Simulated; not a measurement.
`FB[CH2][GeH3]`. Charge 0, multiplicity 1.

```xyz
10

F    -0.0852   -2.4359    0.3124
B    -0.0307   -1.4495   -0.5781
C    -0.7664   -0.1257   -0.3039
Ge    0.4904    1.1276    0.5705
H     0.6502   -1.6454   -1.5479
H    -1.6151   -0.2301    0.3761
H    -1.0776    0.3794   -1.2209
H     1.7122    1.3683   -0.3308
H    -0.2353    2.4613    0.8074
H     0.9575    0.5501    1.9154
```

Q: What are the harmonic wavenumbers in cm⁻¹ at PBE0-D4/def2-TZVP (finite differences of forces, unscaled)? (An estimate is asked.)

A: Computed: 69, 86, 184, 393, 502, 540, 566, 791, 833, 875, 885, 893, 969, 1034, 1080, 1129, 1349, 1432, 2155, 2160, 2164, 2596, 3078, 3146.

Q: Is this a minimum?

A: Yes, all 24 modes are real.

Q: Give the ideal-gas thermochemistry at 298.15 K and 1 bar (rigid rotor, harmonic oscillator; point group C1, symmetry number 1).

A: Zero-point energy 172.9 kJ/mol; H(298) − E = 192.1 kJ/mol; entropy 338.0 J/(mol·K), of which translation 168.6, rotation 110.3, vibration 59.2; G(298) − E = 91.3 kJ/mol. Modes under 100 cm⁻¹ are hindered rotations or soft bends, so the harmonic entropy is rough.

Q: And at 400, 500, 600, 800 and 1000 K?

A: 
```
T (K)  H − E (kJ/mol)  S (J/mol/K)  G − E (kJ/mol)
  400           203.0        369.6            55.2
  500           215.8        397.9            16.8
  600           230.0        423.8           -24.3
  800           262.1        469.8          -113.8
 1000           297.7        509.4          -211.8
```

Wall times of runs on this molecule (10 atoms): PBE0-D4/def2-TZVP relaxation, 51 s; PBE0-D4/def2-TZVP vibrational analysis, 2.4 min. They ran on 4 threads of virtual AMD Turin. The hosts were shared, and the program was a development build.
